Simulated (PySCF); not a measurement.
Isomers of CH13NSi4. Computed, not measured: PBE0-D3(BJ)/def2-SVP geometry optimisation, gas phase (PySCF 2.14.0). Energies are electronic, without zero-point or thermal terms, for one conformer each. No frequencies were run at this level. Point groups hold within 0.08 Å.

**Question.** Order them by energy at this level, lowest first, and give relative energies in kJ/mol.
A. `[SiH3:1][CH2:2][SiH2:3][N:4]([SiH3:5])[SiH3:6]` with Si1–C2–Si3–N4 -33°, C2–Si3–N4–Si5 -67°
B. `[NH2:1][CH2:2][SiH2:3][SiH:4]([SiH3:5])[SiH3:6]` with H–N1–C2–Si3 166° and -75°, N1–C2–Si3–Si4 -46°, C2–Si3–Si4–Si5 -57°

**Answer.** A (0.0), B (160.4).

As drawn, the higher has an N–H bond and an Si–Si bond, which the lower lacks.

```
                      SMILES       E (Eh)  E rel (kJ/mol)  dipole (D)  point group       A, B, C (MHz)
[SiH3]C[SiH2]N([SiH3])[SiH3]  -1257.67528             0.0        0.83           C1  1731, 950.0, 896.5
 NC[SiH2][SiH]([SiH3])[SiH3]  -1257.61420           160.4        2.63           C1   1340, 1126, 867.5
```

Of two timed runs behind this (PBE0-D3(BJ)/def2-SVP geometry optimisation; inputs of 19 atoms), the shorter took 86 s of wall time and the longer 4.2 min, on one thread (processor not recorded).
